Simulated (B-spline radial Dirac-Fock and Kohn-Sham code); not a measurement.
Diagram lines of Fm⁴¹⁺

System: the Fm⁴¹⁺ ion, 1s2 2s2 2p6 3s2 3p6 3d10 4s2 4p6 4d10 4f13.

Calculated with a B-spline atomic structure program, using multi-electron Dirac-Fock with separately optimised hole states, Breit and Lamb-shift corrections added in first order. A line energy is the difference of two single-hole energies; the list is a selection of electric-dipole transitions between resolved j subshells. Electron correlation is not included.

```tsv
line	energy (eV)	wavelength (Å)
K-N3	140699.0	0.088120
K-N2	140306.5	0.088367
K-M3	136580.9	0.090777
K-M2	135201.6	0.091703
K-L3	121082.5	0.10240
K-L2	115301.2	0.10753
L1-N3	26335.4	0.47079
L1-N2	25942.9	0.47791
L2-N4	25706.8	0.48230
L2-N1	24807.8	0.49978
L1-M3	22217.3	0.55805
L2-M4	21930.6	0.56535
L1-M2	20838.0	0.59499
L3-N5	19996.9	0.62002
L3-N4	19925.5	0.62224
L2-M1	19474.9	0.63664
L3-N1	19026.5	0.65164
L3-M5	16412.1	0.75544
L3-M4	16149.3	0.76774
L3-M1	13693.5	0.90542
M3-N5	4498.5	2.7562
M5-N3	3204.4	3.8692
M4-N2	3074.7	4.0324
```
